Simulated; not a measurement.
Input:

Input:
```yaml
crystal:
  periodic: [false, false, false]
  atoms:
    - {symbol: Mn, position_ang: [-0.00000000, -0.00000000, -0.39540770]}
    - {symbol: O, position_ang: [0.00000000, 0.00000000, 1.23564905]}
basis:
  gaussian:
    orbitals: def2-TZVPD
hamiltonian:
  xc: {name: HSE06}
magnetization: {spin_polarized: true, initial_magnetization: 5}
output: {forces: true}
```

Predict the final energy.

-1225.91867 Eh (HSE06/def2-TZVPD). The basis has 88 functions.

The spin state was set by rule; other spins were not relaxed.

The determinant is spin-contaminated: <S^2> is 8.86 against 8.75 for a pure state.
